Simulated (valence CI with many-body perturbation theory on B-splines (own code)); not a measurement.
**Hyperfine factors and g values of Rf²²⁺**

Computed by configuration interaction combined with many-body perturbation theory (CI+MBPT): four valence electrons over a frozen Dirac-Fock core [Xe] 4f14 5d10, radial functions for each j: 8 s, 8 p, 9 d, 9 f, 6 g, 3 h, 2 i, with the one-electron correlation potential Σ1 (screened to all orders), the two-electron term Σ2, the three-electron term Σ3, Breit, model QED; selected single and double excitations, second order for the rest (own B-spline code, finite nucleus).

No measured spectrum was set against this ion. As an estimate, terms of the open shell hold to a few per cent of their energy, and close levels can change places; configurations with another count of f electrons can be misplaced by thousands of cm⁻¹. Core correlation moves these levels by up to 15000 cm⁻¹, and in measured spectra 5 to 20 % of such shifts remained as error; rates that hang on mixing are uncertain with them. The start configuration was taken from a lighter ion of the sequence.

A/g_I is the dipole constant over the nuclear g factor μ/I (μ in nuclear magnetons, uniformly magnetised nucleus), B/Q the quadrupole constant per barn. Both hold the static response of the core; the bare values leave it out. Large factors of s and p1/2 electrons are usually good to 5 to 10 %; those of open d and f shells near neutrality can be off by tens of per cent, and small factors of p3/2, d and f electrons come from cancelling terms and can be off by a factor of two or in sign, in half-filled shells by more. B is blank for J = 1/2, where it vanishes, and for nearly pure S terms. Energies count from the lowest level. Levels with J = 0 are left out.

Levels are named by their leading jj configuration (3d3/2^4 stands for four electrons in 3d with j = 3/2), which in mixed levels can hold well under half, so a name can repeat and another be missing. Letters in brackets count levels of one name in rising energy.

| Level | E (cm⁻¹) | g | A/g_I (MHz) | A/g_I bare | B/Q (MHz/b) | B/Q bare |
| --- | --- | --- | --- | --- | --- | --- |
| (5f5/2^2 6s^2) J=4 | 0.0 | 0.837 | 2740 | 2980 | 4460 | 3460 |
| (5f5/2^2 6s^2) J=2 | 12007 | 0.762 | 2790 | 2630 | -2410 | -1820 |
| (5f5/2 5f7/2 6s^2) J=5 | 35267 | 1.031 | 2140 | 2550 | 5470 | 3970 |
| (5f5/2 5f7/2 6s^2) J=4 | 42373 | 1.071 | 2120 | 2650 | 762 | 443 |
| (5f5/2 5f7/2 6s^2) J=3 | 42540 | 1.081 | 1970 | 2410 | -1530 | -1250 |
| (5f5/2 5f7/2 6s^2) J=6 | 56736 | 1.099 | 1950 | 2610 | 8660 | 6210 |
| (5f5/2 5f7/2 6s^2) J=2 | 60599 | 1.163 | 1740 | 2280 | -2430 | -1930 |
| (5f5/2 5f7/2 6s^2) J=1 | 69320 | 1.499 | 723 | 1380 | 1820 | 1330 |
| (5f7/2^2 6s^2) J=4 | 80991 | 1.136 | 1830 | 2280 | -542 | -377 |
| (5f7/2^2 6s^2) J=6 | 83578 | 1.063 | 2010 | 2240 | 9560 | 7040 |
| (5f5/2^3 6s) J=4 | 87660 | 0.655 | -91100 | -86500 | 881 | 726 |
| (5f5/2^3 6s) J=5 | 97640 | 0.937 | 73600 | 69800 | 710 | 561 |
| (5f7/2^2 6s^2) J=2 | 100690 | 1.235 | 1450 | 2370 | -3960 | -2820 |
| (5f5/2^3 6s) J=1 | 111140 | 0.313 | -231000 | -220000 | -181 | -150 |
| (5f5/2^3 6s) J=2 [a] | 115390 | 1.159 | 193000 | 183000 | 769 | 538 |
| (5f5/2^2 5f7/2 6s) J=6 [a] | 122500 | 1.070 | 59100 | 56500 | 1790 | 1200 |
| (5f5/2^3 6s) J=2 [b] | 123520 | 0.523 | -133000 | -127000 | -757 | -568 |
| (5f5/2^2 5f7/2 6s) J=5 [a] | 127400 | 0.962 | -21000 | -19300 | 674 | 406 |
| (5f5/2^3 6s) J=3 | 129050 | 1.062 | 124000 | 118000 | 1190 | 888 |
| (5f5/2^2 5f7/2 6s) J=4 [a] | 136100 | 0.982 | -40900 | -38000 | -2120 | -1650 |
| (5f5/2^2 5f7/2 6s) J=2 [a] | 137580 | 1.423 | 122000 | 117000 | -1930 | -1560 |
| (5f5/2^2 5f7/2 6s) J=3 [a] | 138690 | 1.089 | 43200 | 41500 | -3460 | -2630 |
| (5f5/2^2 5f7/2 6s) J=7 [a] | 138900 | 1.130 | 56700 | 54500 | 3800 | 2560 |
| (5f5/2^2 5f7/2 6s) J=5 [b] | 141000 | 1.061 | 63700 | 60900 | -1120 | -852 |
| (5f5/2^2 5f7/2 6s) J=4 [b] | 147730 | 1.175 | 77800 | 74500 | -463 | -494 |
| (5f5/2^2 5f7/2 6s) J=6 [b] | 148360 | 0.941 | -45800 | -42800 | 4770 | 3420 |
| (5f5/2^2 5f7/2 6s) J=1 [a] | 148430 | 1.035 | -154000 | -144000 | -1570 | -1150 |
| (5f5/2^2 5f7/2 6s) J=2 [b] | 149950 | 1.127 | 25900 | 25300 | -567 | -412 |
| (5f5/2^2 5f7/2 6s) J=8 | 150980 | 1.160 | 60700 | 58500 | 6180 | 4210 |
| (5f5/2^2 5f7/2 6s) J=4 [c] | 151340 | 1.083 | 73500 | 70200 | -5.62 | 1.43 |
| (5f5/2^2 5f7/2 6s) J=3 [b] | 152320 | 0.994 | 14600 | 14300 | -530 | -401 |
| (5f5/2^2 5f7/2 6s) J=3 [c] | 156920 | 1.099 | 13500 | 13600 | 814 | 537 |
| (5f5/2^2 5f7/2 6s) J=5 [c] | 160240 | 1.185 | 43600 | 42300 | 3330 | 2180 |
| (5f5/2^2 5f7/2 6s) J=2 [c] | 160350 | 1.144 | 61000 | 58700 | -391 | -298 |
| (5f5/2^2 5f7/2 6s) J=7 [b] | 160380 | 0.968 | -45000 | -41900 | 8280 | 5910 |
| (5f5/2^2 5f7/2 6s) J=6 [c] | 160980 | 1.163 | 73100 | 70000 | 2250 | 1390 |
| (5f5/2^2 5f7/2 6s) J=1 [b] | 161650 | 1.317 | -4600 | -2750 | -968 | -746 |

Time and hardware: the run behind this needed 7.4 min of wall time on one thread of Arm Neoverse V1. The host was shared with other jobs.
